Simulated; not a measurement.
## Molecular dynamics of H$_{17}$ClO$_{8}$

The input (input.yaml):

```yaml
accuracy: low
crystal:
  lattice:
    - [6.626705, 0.0, 0.0]
    - [0.0, 6.626705, 0.0]
    - [0.0, 0.0, 6.626705]
  atoms:
    - { symbol: O, position: [0.61660857, -0.02451888, 0.96587978] }
    - { symbol: H, position: [0.49281485, 0.06076855, 0.95196686] }
    - { symbol: H, position: [0.60903448, -0.11402072, 0.85055658] }
    - { symbol: O, position: [0.30903229, 0.62193801, 0.50223478] }
    - { symbol: H, position: [0.16427605, 0.66884326, 0.48481402] }
    - { symbol: H, position: [0.4103606, 0.6904111, 0.40679941] }
    - { symbol: O, position: [0.87968009, 0.48542281, 0.09411809] }
    - { symbol: H, position: [0.91963708, 0.35352627, 0.14691798] }
    - { symbol: H, position: [0.77224374, 0.54680984, 0.18194455] }
    - { symbol: O, position: [0.15186693, 0.75988509, -0.05502158] }
    - { symbol: H, position: [0.2511693, 0.67773367, -0.12348419] }
    - { symbol: H, position: [0.06100119, 0.66128639, 0.01136276] }
    - { symbol: O, position: [0.60998039, 0.73820827, 0.2837567] }
    - { symbol: H, position: [0.59833505, 0.83497779, 0.16672362] }
    - { symbol: H, position: [0.7179688, 0.79415485, 0.37006325] }
    - { symbol: O, position: [0.25763056, 0.16097776, 0.90051427] }
    - { symbol: H, position: [0.2822479, 0.1693289, 0.75474354] }
    - { symbol: H, position: [0.19276524, 0.02780414, 0.92104643] }
    - { symbol: O, position: [0.94289736, 0.76560223, 0.53177194] }
    - { symbol: H, position: [0.97899388, 0.86845628, 0.63059401] }
    - { symbol: H, position: [0.85795466, 0.66446254, 0.61225503] }
    - { symbol: O, position: [0.6995643, 0.53324497, 0.73094118] }
    - { symbol: H, position: [0.6350672, 0.41743297, 0.66266392] }
    - { symbol: H, position: [0.759134, 0.4825061, 0.85886095] }
    - { symbol: Cl, position: [0.45711592, 0.22291414, 0.48085631] }
    - { symbol: H, position: [0.33769255, 0.46798508, 0.49198989] }
basis:
  ecutwfc: 420.0
kpoints:
  mp_grid: { grid: [1, 1, 1] }
hamiltonian:
  xc: pbe
  dispersion: d3bj
scf:
  occupations: { method: fermi_dirac, width: 0.05 }
  lower_state_search: "off"
md:
  timestep: 0.5
  n_steps: 300
  ensemble: nvt_langevin
  temperature: 1000.0
  initial_velocities: maxwell_boltzmann
  seed: 340057
  friction: 0.02
  masses: [{ species: H, mass: 2.014 }]
```

Command:

```bash
$ dft run input.yaml --threads 1 --pin off --max-ram 3072MiB --backend cpu --events-out ev --progress --plain --runs-dir out
```

It starts from a partly relaxed structure (largest force component 0.49 eV/Å).

Output, in part (step lines):

```
md step     0: t =     0.00 fs  T =   961.5 K  F+E_penalty+E_count = -5894.69737144 eV  E_kin = 3.231500 eV  (8 SCF iters)
md step     1: t =     0.50 fs  T =   924.7 K  F+E_penalty+E_count = -5894.63601764 eV  E_kin = 3.107854 eV  (8 SCF iters)
md step     2: t =     1.00 fs  T =   846.0 K  F+E_penalty+E_count = -5894.47483829 eV  E_kin = 2.843200 eV  (8 SCF iters)
md step     3: t =     1.50 fs  T =   760.6 K  F+E_penalty+E_count = -5894.25294578 eV  E_kin = 2.556056 eV  (8 SCF iters)
md step     4: t =     2.00 fs  T =   687.5 K  F+E_penalty+E_count = -5894.01667439 eV  E_kin = 2.310630 eV  (8 SCF iters)
md step     5: t =     2.50 fs  T =   624.5 K  F+E_penalty+E_count = -5893.81000714 eV  E_kin = 2.098851 eV  (6 SCF iters)
md step     6: t =     3.00 fs  T =   598.0 K  F+E_penalty+E_count = -5893.65596177 eV  E_kin = 2.009871 eV  (6 SCF iters)
md step     7: t =     3.50 fs  T =   592.3 K  F+E_penalty+E_count = -5893.56164840 eV  E_kin = 1.990732 eV  (6 SCF iters)
[... lines left out ...]
md step   300: t =   150.00 fs  T =   715.6 K  F+E_penalty+E_count = -5891.96456804 eV  E_kin = 2.404945 eV  (8 SCF iters)
```

The steps, from the saved trajectory:

```tsv
time (fs)	T (K)	potential energy less start (eV)
0.0	962	0.000
5.0	581	1.089
10.0	592	1.441
15.0	671	1.256
20.0	637	1.427
25.0	492	1.817
30.0	512	1.948
35.0	474	2.106
40.0	477	2.631
45.0	608	2.294
50.0	721	2.113
55.0	718	2.368
60.0	774	2.256
65.0	660	2.235
70.0	754	2.090
75.0	670	2.003
80.0	665	2.022
85.0	834	1.689
90.0	857	1.784
95.0	571	2.373
100.0	745	2.069
105.0	924	1.490
110.0	924	1.865
115.0	960	2.002
120.0	859	2.562
125.0	776	2.499
130.0	843	2.451
135.0	628	2.636
140.0	771	2.341
145.0	931	1.831
150.0	716	2.733
```

The run went to its last step. The mean temperature of the second half is 19 % below the set value. A run of 0.15 ps of so small a system gives no equilibrium averages. Limits of this set-up: coarse k mesh, low accuracy level.

Mean squared displacements from the first frame to the last, about the centre of mass: O 0.52 Å², H 0.95 Å², Cl 0.24 Å².

Last frame:

```xyz
26
Lattice="6.6267 0.0000 0.0000 0.0000 6.6267 0.0000 0.0000 0.0000 6.6267" Properties=species:S:1:pos:R:3
O 3.479 0.154 6.234
H 2.811 0.696 6.622
H 3.400 0.295 5.331
O 2.189 4.125 2.503
H 1.484 4.661 2.937
H 3.030 4.559 2.276
O 5.828 2.746 1.006
H 6.607 2.114 0.629
H 5.006 2.150 0.726
O 0.457 5.061 -0.225
H 0.754 4.975 0.694
H -0.001 4.206 -0.121
O 4.306 5.335 1.868
H 4.097 5.611 0.943
H 3.867 6.165 2.498
O 1.111 1.394 6.512
H 1.169 1.838 5.710
H 0.667 0.567 6.606
O 6.942 5.485 3.357
H 7.127 5.808 4.327
H 6.242 4.797 3.312
O 5.216 3.832 4.258
H 4.952 3.011 3.720
H 5.383 3.323 5.074
Cl 3.175 1.373 3.600
H 2.188 3.121 2.488
```

The run took 7.3 min on 1 thread of Arm Neoverse V1, with other jobs on the host, peak memory 0.35 GiB.
